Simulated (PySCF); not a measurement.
Calculation: PySCF 2.14.0 with PBE-D3(BJ)/def2-TZVP // PBE0-D4/def2-TZVP. Isolated molecules, 0 K electronic values unless said otherwise. One relaxed conformer stands for a flexible species; it need not be the lowest. Excitations are Tamm–Dancoff values on a coarser integration grid. The basis has no diffuse functions, so Rydberg states are missing or too high.

Reference species (SMILES): `O[SiH3]` (neutral, multiplicity 1).

```yaml
T1 excitation (TDA): 6.15 eV
S1–T1 gap (TDA): 0.35 eV
```

Changed species: `O[SiH2]C=S` (H–O–Si–C torsion 0°, O–Si–C–S torsion 0°) (X = thioformyl; the reference has X = H).

Question: What does the change do to the T1 excitation (TDA) and S1–T1 gap (TDA)?

Answer: the T1 excitation (TDA) decreases by 4.71 eV, to 1.44 eV; the S1–T1 gap (TDA) rises by 0.26 eV, to 0.61 eV.
